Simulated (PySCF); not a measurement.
Molfile (atoms numbered from 1):
```
C8H11P
     RDKit          3D

 20 20  0  0  0  0  0  0  0  0999 V2000
   -2.0895    1.3391    0.4868 C   0  0  0  0  0  0  0  0  0  0  0  0
   -1.4334    0.4757   -1.0209 P   0  0  0  0  0  0  0  0  0  0  0  0
   -2.2572   -1.1558   -0.7201 C   0  0  0  0  0  0  0  0  0  0  0  0
    0.2597    0.1348   -0.3971 C   0  0  0  0  0  0  0  0  0  0  0  0
    1.0629    1.2309   -0.0902 C   0  0  0  0  0  0  0  0  0  0  0  0
    2.3630    1.0570    0.3427 C   0  0  0  0  0  0  0  0  0  0  0  0
    2.8910   -0.2190    0.4553 C   0  0  0  0  0  0  0  0  0  0  0  0
    2.1117   -1.3130    0.1228 C   0  0  0  0  0  0  0  0  0  0  0  0
    0.8072   -1.1392   -0.3067 C   0  0  0  0  0  0  0  0  0  0  0  0
   -1.8720    0.7697    1.3894 H   0  0  0  0  0  0  0  0  0  0  0  0
   -1.6484    2.3295    0.5674 H   0  0  0  0  0  0  0  0  0  0  0  0
   -3.1669    1.4504    0.3760 H   0  0  0  0  0  0  0  0  0  0  0  0
   -1.9472   -1.8729   -1.4775 H   0  0  0  0  0  0  0  0  0  0  0  0
   -2.0320   -1.5401    0.2740 H   0  0  0  0  0  0  0  0  0  0  0  0
   -3.3319   -1.0074   -0.8163 H   0  0  0  0  0  0  0  0  0  0  0  0
    0.6596    2.2288   -0.1948 H   0  0  0  0  0  0  0  0  0  0  0  0
    2.9693    1.9174    0.5876 H   0  0  0  0  0  0  0  0  0  0  0  0
    3.9072   -0.3585    0.7938 H   0  0  0  0  0  0  0  0  0  0  0  0
    2.5209   -2.3109    0.1964 H   0  0  0  0  0  0  0  0  0  0  0  0
    0.2208   -2.0062   -0.5715 H   0  0  0  0  0  0  0  0  0  0  0  0
  1  2  1  0
  2  3  1  0
  2  4  1  0
  4  5  2  0
  5  6  1  0
  6  7  2  0
  7  8  1  0
  8  9  2  0
  9  4  1  0
  1 10  1  0
  1 11  1  0
  1 12  1  0
  3 13  1  0
  3 14  1  0
  3 15  1  0
  5 16  1  0
  6 17  1  0
  7 18  1  0
  8 19  1  0
  9 20  1  0
M  END
```

- geometry: GFN2-xTB
- shielding tensors at PBE0/pcSseg-1 (GIAO)
- run in PySCF 2.14
- no relativistic terms, one computed conformer, no solvent, fast rotation and ring inversion assumed for equivalent nuclei

Shifts are taken against calculated references (same method and geometry level): $^{13}$C, $^{1}$H against TMS; H3PO4 for $^{31}$P.

```
                  atoms   nucleus  count  Hirshfeld charge  δ (ppm)
                     C4  $^{13}$C      1             -0.05    153.3
H10/H11/H12/H13/H14/H15   $^{1}$H      6              0.04     1.30
                H16/H20   $^{1}$H      2              0.04     7.53
                  C5/C9  $^{13}$C      2             -0.05        ?
                    H18   $^{1}$H      1              0.05     7.47
                  C1/C3  $^{13}$C      2             -0.17        ?
                     P2  $^{31}$P      1              0.15        ?
                H17/H19   $^{1}$H      2              0.05     7.60
                  C6/C8  $^{13}$C      2             -0.05    133.6
                     C7  $^{13}$C      1             -0.05    131.9
```

Estimate the values marked ?.

Results:


- C5/C9: 134.4 ppm, aromatic CH; the aromatic region
- C1/C3: 18.5 ppm, methyl carbon bonded to P
- P2: -61.5 ppm, phosphorus bonded to 3 C

Shifts are as computed. Against solution values, carbons near 30 ppm lie about +3 ppm off and those near 130 ppm about +5 ppm. Of 1211 compounds with measured shifts, 218 miss one by over three times the rms of a fit or turn the order of signals round; such compounds aren't used in these exercises. Experimental scales use liquid or dissolved standards, which lie at an offset from isolated H3PO4.

Time and hardware: the PBE0/pcSseg-1 NMR shielding run behind this (20 atoms in its input) took 51 s of wall time on one thread (processor not recorded).
